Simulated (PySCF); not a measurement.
Trends in electronic spectra. Method: PySCF 2.14.0, density-fitted response routines, TDDFT wB97X-D/def2-SVPD, vertical, gas phase, core orbitals frozen in the response. Geometries: GFN2-xTB; one conformer of each isolated species. Triplets are in the Tamm–Dancoff approximation.

Problem. Rank by computed HOMO–LUMO gap, highest first.
A. `COC1=C(F)[C@@H]1F`
B. `C=C=CCOC(F)F`
C. `C=CCNC(=O)[SiH3]`
D. `C=C/C=C\OC(F)F`
E. `C1O[C@@H](C(F)F)C=C1`
F. `C/C(F)=C/C(=O)F`
G. `C=N[C@H]1CC[SiH2]O1`

Solution. B (11.51 eV), A (11.14 eV), E (10.91 eV), G (10.77 eV), C (10.31 eV), F (10.18 eV), D (9.27 eV).

| SMILES | gap (eV) | LUMO (eV) | f (S1) | α (au) | first f ≥ 0.01 (nm) | S1 mainly |
| --- | --- | --- | --- | --- | --- | --- |
| C=C=CCOC(F)F | 11.51 | 1.43 | 0.000 | 68.9 | 168 | H-1→L (61%) |
| COC1=C(F)[C@@H]1F | 11.14 | 1.89 | 0.025 | 52.1 | 188 | H→L (83%) |
| FC(F)[C@H]1C=CCO1 | 10.91 | 1.69 | 0.121 | 61.2 | 190 | H→L (91%) |
| C=N[C@H]1CC[SiH2]O1 | 10.77 | 1.49 | 0.001 | 78.6 | 162 | H→L (93%) |
| C=CCNC(=O)[SiH3] | 10.31 | 1.41 | 0.003 | 89.8 | 187 | H→L (70%) |
| C/C(F)=C/C(=O)F | 10.18 | -0.10 | 0.000 | 55.0 | 200 | H-1→L (94%) |
| C=C/C=C\OC(F)F | 9.27 | 0.71 | 0.758 | 74.7 | 217 | H→L (98%) |

H and L stand for HOMO and LUMO.

Run times: 7 timed runs behind this (TDDFT wB97X-D/def2-SVPD; inputs of 11 to 16 atoms) took 27 to 94 s of wall time each (median 45 s), on one thread of various Arm Neoverse and Intel Xeon processors (where recorded). Some hosts were shared with other jobs.
